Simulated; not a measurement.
# Worked example: the barrier

An elementary step of CH5BClN, singlet (CH₅BClN ([CH3][B]([NH2])[Cl]) → BNHCl ([NH][B][Cl]) + CH₄; bonds formed: C2–H4; bonds broken: B1–C2, N3–H4). “Start” is the structure reached by relaxing down from the saddle towards the reactants; PBE0-D4/def2-TZVP structures. The saddle:

```xyz
9
angstrom
B -0.5709 -0.4626 -0.3248
C 0.5446 0.9076 0.1156
N -0.2551 -1.5246 0.4082
H 0.5002 -0.2786 0.5668
Cl -1.6941 0.0734 -1.5739
H 0.9797 1.1196 -0.8579
H -0.1858 1.6525 0.4220
H 1.3663 0.9488 0.8478
H -0.6849 -2.4362 0.3964
```

Computed with an electronic-structure code (basis: def2-TZVPP and def2-QZVPP); correlated methods freeze the cores.

Energies in eV:

| quantity | saddle | start |
| --- | --- | --- |
| Hartree–Fock, triple zeta (X = 3) | -15766.86375 | -15771.26028 |
| Hartree–Fock, quadruple zeta (X = 4) | -15767.36952 | -15771.76126 |
| MP2 correlation, X = 3 | -19.32213 | -18.51746 |
| MP2 correlation, X = 4 | -20.75433 | -19.94780 |
| CCSD(T) correlation, X = 3 | -21.13863 | -20.42482 |

Q: Work out the barrier at the basis limit: extrapolate Hartree–Fock as E(X) = E∞ + A exp(−7.88 √X) and the MP2 correlation as E(X) = E∞ + B X^−2.97 (the exponents that Neese and Valeev fitted for def2-TZVPP and QZVPP), then add CCSD(T) − MP2 in triple zeta.

A: Each step is linear, so take the differences first (saddle − start): Hartree–Fock 4.39653 (X = 3) and 4.39174 (X = 4); MP2 correlation -0.80467 and -0.80653; CCSD(T) correlation -0.71381.
Two points give E∞ = E(4) + w [E(4) − E(3)], with w = 1/(exp(7.88 (2 − √3)) − 1) = 0.1377 for Hartree–Fock and w = 1/((4/3)^2.97 − 1) = 0.7407 for the correlation.
Hartree–Fock: 4.39174 + 0.1377 × (-0.00479) = 4.3911 eV.
MP2 correlation: -0.80653 + 0.7407 × (-0.00186) = -0.8079 eV.
CCSD(T) − MP2: -0.71381 − (-0.80467) = 0.0909 eV.
Sum: 4.3911 + (-0.8079) + 0.0909 = 3.6741 eV, or 84.73 kcal/mol. Plain CCSD(T) in triple zeta gives 3.6827 eV, so the larger basis shifts the result by -0.0086 eV.

No T1 diagnostic of these runs exceeds 0.013.

Labels in which every atom is bracketed show which atoms are joined, not bond orders.

For scale, one of the runs: CCSD(T)/def2-TZVPP, 205 basis functions, launched by `dft run in.yaml --threads 4 --pin off --events-out ev --progress --plain --max-ram 9574MiB`. The run took 40 s on 4 CPU threads of an Arm Neoverse V1 (shared host), with 2.7 GiB of host memory at its peak.
